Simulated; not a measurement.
Born–Oppenheimer molecular dynamics of F$_{3}$H$_{4}$NSi (9 atoms, charge 0, multiplicity 1). It starts at the highest image of a converged band. Of that band: Neighbouring images differ by up to 1.8 eV, so the band resolves the path poorly. A vibrational analysis at the climbing image gives one clearly imaginary mode, 1470i cm⁻¹: a first-order saddle point.

The calculation used an electronic-structure code, UKS B3LYP-D4/def2-SVP.

```yaml
ensemble: NVE (velocity Verlet)
time_step: 0.5 fs
steps_asked: 200
starting_velocities_drawn_for: 300 K
seed: 8793
```

First frame:

```xyz
9
Properties=species:S:1:pos:R:3
Si -0.648 -0.387 -0.109
H 0.694 -1.345 0.542
F -0.582 -1.368 -1.389
F -1.419 -0.745 1.264
F -1.742 0.670 -0.700
H 1.145 -0.365 0.428
N 0.771 0.796 0.045
H 0.661 1.536 0.745
H 1.118 1.208 -0.826
```

Question: What does the run give?

Answer: The run went to its last step.

```
steps done                                               : 200
time covered                                             : 100 fs
mean temperature over the second half                    : 1793 K
spread of the potential energy over the second half      : 24.7 meV per atom
mean potential energy of the second half above the start : -150.1 meV per atom
```

The conserved energy stayed within 0.11 meV per atom of its start (net change 0.041 meV per atom), so the integration is sound. The kinetic energy rose, since the run started high on the potential surface and went downhill. It ends in pieces (F3H2NSi + H2), so much of that is their flight and rotation, not heat. A run of 0.1 ps of so small a system gives no equilibrium averages. The orbitals were unrestricted but ended closed-shell.

Question: What happens to the structure?

Answer: Between its relaxed ends the band would form Si1–N7, H2–H6 and break Si1–H2, H6–N7. These pairs go: Si1–N7 1.85 → 1.63 Å, H2–H6 1.08 → 0.73 Å, Si1–H2 1.77 → 9.26 Å, H6–N7 1.28 → 10.58 Å. In the last frame they stand as after the step (other bonds may differ from the relaxed reactants and products). It ends as F3H2NSi + H2. Pairs count as bonded within 1.25 times the sum of covalent radii (0.12 Å more for H–H). This is one draw of velocities; another would differ in detail.

Question: How do temperature and energy run in time?

Answer: 
```
time (fs)  T (K)  potential energy less start (eV)  conserved less start (meV/atom)
        0    300                             0.000                             0.00
        3    222                             0.071                             0.04
        6    136                             0.149                             0.07
        9    181                             0.108                             0.05
       12    338                            -0.034                             0.07
       15    631                            -0.299                             0.00
       18   1019                            -0.651                            -0.04
       21   1334                            -0.935                             0.04
       24   1548                            -1.129                             0.03
       27   1669                            -1.239                            -0.02
       30   1776                            -1.336                            -0.01
       33   1962                            -1.504                             0.03
       36   2179                            -1.700                             0.05
       39   2314                            -1.823                            -0.02
       42   2279                            -1.791                            -0.07
       45   2117                            -1.644                            -0.01
       48   1951                            -1.494                             0.07
       51   1835                            -1.388                             0.07
       54   1762                            -1.323                            -0.02
       57   1666                            -1.237                            -0.06
       60   1509                            -1.094                             0.01
       63   1358                            -0.956                             0.10
       66   1353                            -0.952                             0.09
       69   1540                            -1.122                            -0.04
       72   1747                            -1.310                            -0.07
       75   1840                            -1.394                             0.01
       78   1840                            -1.393                             0.08
       81   1841                            -1.394                             0.06
       84   1937                            -1.482                            -0.04
       87   2081                            -1.612                            -0.05
       90   2183                            -1.703                             0.03
       93   2178                            -1.699                             0.04
       96   2015                            -1.552                             0.01
       99   1810                            -1.367                            -0.04
```

The run took 7.2 min on 2 threads of Intel(R) Xeon(R) Platinum 8375C CPU @ 2.90GHz (Ice Lake), with other jobs on the host, peak memory 0.29 GiB.
